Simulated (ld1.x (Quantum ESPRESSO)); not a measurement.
# Logarithmic derivatives: neptunium (Np), PAW

Np, PAW, made with ld1.x (Quantum ESPRESSO) 7.5 (LDA (PZ), fully relativistic). Core [Xe] 4f14 5d10, reference 5f3.5 6s2 6p6 6d1.5 7s2 7p0. Waves: 6s (bound): rcut 2.10, rcutus 2.45 bohr; 7s (bound): rcut 2.10, rcutus 2.45 bohr; 6p (bound): rcut 2.85, rcutus 3.50 bohr; 7p (bound, empty): rcut 2.85, rcutus 3.50 bohr; 6d (bound): rcut 2.10, rcutus 2.40 bohr; 6d channel at 4.45 Ry: rcut 2.10, rcutus 2.40 bohr; 5f (bound): rcut 1.25, rcutus 1.65 bohr; 5f channel at 4.05 Ry: rcut 1.25, rcutus 1.65 bohr. Local part: all-electron potential smoothed inside 2.20 bohr (lloc = -1). Core correction: a·sin(br)/r model core, default radius (ld1.x builds one for every PAW set, though the input has nlcc=.false.). Augmentation charge: BESSEL, radius 1.35 bohr.

Open shells are filled in proportion to 2j + 1 (rel_dist='average').

The phase is arctan(r·u′/u) with u = r·R(r), unwrapped; energies in Ry, scanned from -6 to 5 Ry. A pole is an energy at which the radial function vanishes at the test radius. The pseudo phase is shifted by a multiple of π to meet the all-electron one at the reference energy, and phase errors are pseudo minus all-electron; the curves can meet again beyond the range given. Levels narrower than the energy grid can be missing from the lists of poles.

| channel | radius (bohr) | reference energy (Ry) | poles, all-electron | poles, pseudo | unbroken range about the reference energy with phases within 0.05 rad | phase error 1 Ry above the reference energy (rad) |
| --- | --- | --- | --- | --- | --- | --- |
| p1/2 | 3.80 | -0.13 | -2.38, 1.33 | -2.38, 1.20, 4.05 | below 1.6 | -0.016 |
| p3/2 | 3.80 | -0.08 | -1.63, 1.87 | -1.63, 1.38 | -1.4 to 0.2 | -0.087 |
| d3/2 | 3.80 | -0.23 | 0.09, 3.41 | 0.09, 3.41 | the whole range | -0.002 |
| d5/2 | 3.80 | -0.19 | 0.19, 3.56 | 0.19, 3.56 | the whole range | -0.001 |
| f5/2 | 3.80 | -0.47 | -0.45, 2.19 | -0.45, 2.19 | the whole range | +0.000 |
| f7/2 | 3.80 | -0.40 | -0.37, 2.23 | -0.37, 2.23 | the whole range | +0.000 |

The ghost test of this file was not conclusive.

Phases in the f7/2 channel:

```csv
E (Ry),all-electron,pseudo
-6.00,1.466,1.466
-5.74,1.464,1.464
-5.48,1.462,1.462
-5.22,1.459,1.459
-4.96,1.456,1.456
-4.70,1.453,1.453
-4.44,1.450,1.450
-4.18,1.447,1.447
-3.92,1.443,1.443
-3.66,1.439,1.439
-3.40,1.434,1.434
-3.14,1.429,1.429
-2.88,1.424,1.424
-2.62,1.417,1.417
-2.36,1.410,1.410
-2.10,1.402,1.402
-1.84,1.392,1.392
-1.58,1.380,1.380
-1.32,1.365,1.365
-1.06,1.345,1.345
-0.80,1.314,1.314
-0.54,1.228,1.228
-0.28,-1.774,-1.774
-0.02,-1.880,-1.880
0.24,-1.976,-1.976
0.50,-2.147,-2.147
0.76,-2.582,-2.581
1.02,-3.618,-3.616
1.28,-4.265,-4.265
1.54,-4.497,-4.496
1.80,-4.608,-4.608
2.06,-4.677,-4.677
2.32,-4.729,-4.729
2.58,-4.775,-4.775
2.84,-4.823,-4.823
3.10,-4.882,-4.882
3.36,-4.973,-4.973
3.62,-5.160,-5.160
3.88,-5.769,-5.769
4.14,-7.051,-7.050
4.40,-7.491,-7.491
4.66,-7.639,-7.639
4.92,-7.714,-7.713
```

The run behind this took 2.5 s of wall time on one thread (processor not recorded).
